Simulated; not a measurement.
Po3+, 81 electrons, occupied as [Hg] 6p1 (the NIST ground configuration). All-electron calculation, Dirac Kohn-Sham, PBEsol, spin-unpolarised, spherical densities, point nucleus; open shells fill j = l - 1/2 first. Program: a radial shooting solver on a logarithmic mesh with Libxc functionals.

Normalised radial functions P(r) = r R(r) (large component), r in bohr:

| r | 5p1/2 | 5d3/2 |
|---|---|---|
| 0.001088 | 0.0154 | 0.0000 |
| 0.001703 | 0.0243 | 0.0001 |
| 0.002687 | 0.0396 | 0.0003 |
| 0.004205 | 0.0655 | 0.0009 |
| 0.006581 | 0.1092 | 0.0027 |
| 0.01038 | 0.1799 | 0.0081 |
| 0.01625 | 0.2726 | 0.0235 |
| 0.02544 | 0.3483 | 0.0636 |
| 0.04014 | 0.2909 | 0.1542 |
| 0.06282 | -0.0308 | 0.2959 |
| 0.09832 | -0.4495 | 0.3784 |
| 0.1551 | -0.2668 | 0.1318 |
| 0.2428 | 0.5703 | -0.4114 |
| 0.38 | 0.4023 | -0.4439 |
| 0.5996 | -0.9521 | 0.4392 |
| 0.9385 | -1.1633 | 1.0599 |
| 1.469 | -0.3997 | 0.7411 |
| 2.318 | -0.0384 | 0.2159 |
| 3.627 | -0.0007 | 0.0220 |
| 5.677 | 0.0000 | 0.0005 |

5p1/2: eigenvalue -154.68 eV, 3 radial nodes at r = 0.0609, 0.180, 0.439 bohr, <r> = 0.859 bohr, 90 % of the charge inside 1.23 bohr. 5d3/2: eigenvalue -63.589 eV, 2 radial nodes at r = 0.174, 0.493 bohr, <r> = 1.14 bohr, 90 % of the charge inside 1.70 bohr.

The run behind this took 0.29 s (wall time) on one thread (processor not recorded).
